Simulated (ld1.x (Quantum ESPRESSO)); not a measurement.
# Logarithmic derivatives: P, RRKJ

phosphorus, norm-conserving RRKJ (Kleinman–Bylander form), made with ld1.x (Quantum ESPRESSO) 7.5 (PBE, scalar-relativistic). Core [He], reference 2s2 2p6 3s2 3p3. Waves: 2p (bound): rc 0.80 bohr; 3d channel at -0.15 Ry: rc 0.80 bohr; 2s (bound): rc 0.45 bohr. Local part: the s channel. Core correction: a·sin(br)/r model core inside 0.30 bohr. rho0 = 0.01.

Occupied shells without a wave of their own: 3p, 3s. They enter only through the test configuration that unscreens the potential, and ld1.x also counts them in the model core charge.

The phase is arctan(r·u′/u) with u = r·R(r), unwrapped; energies in Ry, scanned from -15 to 5 Ry. A pole is an energy at which the radial function vanishes at the test radius. The pseudo phase is shifted by a multiple of π to meet the all-electron one at the reference energy, and phase errors are pseudo minus all-electron; the curves can meet again beyond the range given. Levels narrower than the energy grid can be missing from the lists of poles.

For each channel, where are the poles, and over which energies does the pseudopotential scatter like the atom?

```json
{"channel": "s", "radius (bohr)": "0.90", "reference energy (Ry)": "-12.79", "poles, all-electron": "-10.27", "poles, pseudo": "-10.27", "unbroken range about the reference energy with phases within 0.05 rad": "the whole range", "phase error 1 Ry above the reference energy (rad)": "-0.000"}
{"channel": "p", "radius (bohr)": "0.90", "reference energy (Ry)": "-9.15", "poles, all-electron": "-7.12", "poles, pseudo": "-7.10", "unbroken range about the reference energy with phases within 0.05 rad": "below 4.2", "phase error 1 Ry above the reference energy (rad)": "+0.001"}
{"channel": "d", "radius (bohr)": "0.90", "reference energy (Ry)": "-0.15", "poles, all-electron": "none", "poles, pseudo": "none", "unbroken range about the reference energy with phases within 0.05 rad": "the whole range", "phase error 1 Ry above the reference energy (rad)": "+0.000"}
```

ld1.x takes every shell without a wave as core, so the model core holds the 3p, 3s electrons as well and exchange and correlation see them twice. This cancels in the reference configuration, but the file is broken for other ones, and its errors say nothing about a proper core correction.

Phases in the d channel:

```tsv
E (Ry)	all-electron	pseudo
-15.00	1.298	1.298
-14.52	1.294	1.294
-14.04	1.290	1.290
-13.56	1.286	1.286
-13.08	1.282	1.282
-12.60	1.277	1.277
-12.12	1.272	1.272
-11.64	1.267	1.267
-11.16	1.262	1.262
-10.68	1.256	1.256
-10.20	1.250	1.250
-9.72	1.244	1.244
-9.24	1.238	1.238
-8.76	1.231	1.231
-8.28	1.224	1.224
-7.80	1.216	1.216
-7.32	1.208	1.208
-6.84	1.199	1.199
-6.36	1.190	1.190
-5.88	1.179	1.179
-5.40	1.169	1.169
-4.92	1.157	1.157
-4.44	1.145	1.145
-3.96	1.131	1.131
-3.48	1.117	1.117
-3.00	1.101	1.101
-2.52	1.083	1.083
-2.04	1.064	1.064
-1.56	1.043	1.043
-1.08	1.020	1.020
-0.60	0.994	0.994
-0.12	0.965	0.965
0.36	0.932	0.932
0.84	0.895	0.895
1.32	0.853	0.853
1.80	0.805	0.805
2.28	0.750	0.750
2.76	0.685	0.686
3.24	0.611	0.612
3.72	0.524	0.525
4.20	0.424	0.425
4.68	0.309	0.311
```

Timing: the run behind this took 4 s of wall time on one thread (processor not recorded).
